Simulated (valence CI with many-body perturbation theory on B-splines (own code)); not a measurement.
# Hyperfine factors and g values of Md LXIX

Computed by relativistic CI+MBPT: five valence electrons over a frozen Dirac-Fock core [Ar] 3d10, a basis of 11 s, 11 p, 10 d, 8 f, 5 g, 2 h functions for each j, with the one-electron correlation potential Σ1 (screened to all orders), the two-electron term Σ2, the three-electron term Σ3, Breit, model QED; selected single and double excitations, second order for the rest, scaled by the run's own slope (own B-spline code, finite nucleus).

No measured spectrum was set against this ion. As an estimate, large intervals hold to a few tenths of a per cent, small ones and those within an open d or f shell to about a per cent. Among the levels kept, up to 2100 cm⁻¹ of a level comes from second order outside the variational space, and about a tenth of that is noise between levels of different J, which matters for small intervals.

A/g_I is the dipole constant over the nuclear g factor μ/I (μ in nuclear magnetons, uniformly magnetised nucleus), B/Q the quadrupole constant per barn. Both hold the static response of the core; the bare values leave it out. Large factors of s and p1/2 electrons are usually good to 5 to 10 %; those of open d and f shells near neutrality can be off by tens of per cent, and small factors of p3/2, d and f electrons come from cancelling terms and can be off by a factor of two or in sign, in half-filled shells by more. B is blank for J = 1/2, where it vanishes, and for nearly pure S terms. Energies count from the lowest level.

Levels are named by their leading jj configuration (3d3/2^4 stands for four electrons in 3d with j = 3/2), which in mixed levels can hold well under half, so a name can repeat and another be missing. Letters in brackets count levels of one name in rising energy.

```
                             Level  E (eV)      g  A/g_I (MHz)  A/g_I bare  B/Q (MHz/b)  B/Q bare
        (4s^2 4p1/2^2 4p3/2) J=3/2     0.0  1.332       198000      190000       437000    427000
        (4s^2 4p1/2^2 4d3/2) J=3/2   254.7  0.783       105000      106000        81800     81100
        (4s^2 4p1/2^2 4d5/2) J=5/2   368.3  1.193        39600       40200        65100     64100
        (4s^2 4p1/2 4p3/2^2) J=3/2   510.1  1.457      -503000     -494000        19800     19400
        (4s^2 4p1/2 4p3/2^2) J=5/2   518.0  1.188       901000      877000         -494      -441
        (4s^2 4p1/2 4p3/2^2) J=1/2   528.9  0.649      3710000     3620000                       
        (4s^2 4p1/2^2 4f5/2) J=5/2   644.2  0.845        20000       22300        10800      8480
        (4s^2 4p1/2^2 4f7/2) J=7/2   679.6  1.135        12500       13900         3450      -348
        (4s 4p1/2^2 4p3/2^2) J=5/2   688.3  1.459      2070000     2010000        56200     54900
        (4s 4p1/2^2 4p3/2^2) J=1/2   712.3  2.017      9380000     9140000                       
        (4s 4p1/2^2 4p3/2^2) J=3/2   714.1  1.177     -1590000    -1550000       -38200    -37400
(4s^2 4p1/2 4p3/2 4d3/2) J=5/2 [a]   762.9  0.959       674000      659000       -40100    -38600
(4s^2 4p1/2 4p3/2 4d3/2) J=3/2 [a]   764.4  0.890       637000      624000      -261000   -255000
(4s^2 4p1/2 4p3/2 4d3/2) J=1/2 [a]   764.4  0.191      1590000     1560000                       
    (4s^2 4p1/2 4p3/2 4d3/2) J=7/2   771.5  1.012       659000      644000       506000    496000
(4s^2 4p1/2 4p3/2 4d3/2) J=5/2 [b]   794.7  1.142      -140000     -137000       469000    459000
(4s^2 4p1/2 4p3/2 4d3/2) J=3/2 [b]   798.6  1.188        11700       10200        36400     34900
(4s^2 4p1/2 4p3/2 4d3/2) J=1/2 [b]   799.6  1.677      1430000     1380000                       
(4s^2 4p1/2 4p3/2 4d5/2) J=7/2 [a]   864.3  1.305      -302000     -295000       477000    466000
    (4s^2 4p1/2 4p3/2 4d5/2) J=9/2   873.6  1.178       500000      488000       496000    485000
(4s^2 4p1/2 4p3/2 4d5/2) J=3/2 [a]   875.5  1.324      -668000     -651000      -175000   -171000
(4s^2 4p1/2 4p3/2 4d5/2) J=5/2 [a]   878.5  1.107       733000      717000      -319000   -312000
(4s^2 4p1/2 4p3/2 4d5/2) J=5/2 [b]   892.7  1.292      -346000     -338000        -5350     -4910
(4s^2 4p1/2 4p3/2 4d5/2) J=7/2 [b]   895.4  1.134       602000      588000       -34900    -33700
(4s^2 4p1/2 4p3/2 4d5/2) J=3/2 [b]   899.5  0.936      1170000     1140000        44000     43100
    (4s^2 4p1/2 4p3/2 4d5/2) J=1/2   901.4  1.215     -1230000    -1190000                       
(4s 4p1/2^2 4p3/2 4d3/2) J=5/2 [a]   939.9  1.242      1570000     1530000       147000    144000
(4s 4p1/2^2 4p3/2 4d3/2) J=3/2 [a]   940.8  1.248       782000      761000         6320      5530
(4s 4p1/2^2 4p3/2 4d3/2) J=1/2 [a]   941.4  2.297      5070000     4940000                       
    (4s 4p1/2^2 4p3/2 4d3/2) J=7/2   948.5  1.220      1510000     1470000       497000    487000
(4s 4p1/2^2 4p3/2 4d3/2) J=3/2 [b]   962.9  1.004       770000      751000      -235000   -229000
(4s 4p1/2^2 4p3/2 4d3/2) J=5/2 [b]   970.4  0.924      -697000     -679000       299000    293000
(4s 4p1/2^2 4p3/2 4d3/2) J=1/2 [b]   971.4  0.542      1580000     1540000                       
        (4s^2 4p1/2 4d3/2^2) J=5/2  1023.9  0.758       786000      770000        30400     29700
    (4s 4p1/2^2 4p3/2 4d5/2) J=9/2  1039.4  1.332      1160000     1130000       499000    488000
              (4s^2 4p3/2^3) J=3/2  1040.3  1.314       196000      189000      -456000   -446000
        (4s^2 4p1/2 4d3/2^2) J=1/2  1052.7  0.643      3700000     3610000                       
(4s 4p1/2^2 4p3/2 4d5/2) J=5/2 [a]  1054.3  1.365      1850000     1800000      -252000   -246000
        (4s^2 4p1/2 4d3/2^2) J=3/2  1059.0  0.847      -693000     -673000       -40500    -39600
(4s 4p1/2^2 4p3/2 4d5/2) J=7/2 [a]  1061.7  1.258       577000      563000       268000    262000
```

A run of the calculation behind this needed 4.9 min of wall time on one thread of Arm Neoverse V2. The host was shared with other jobs, which can slow a run.
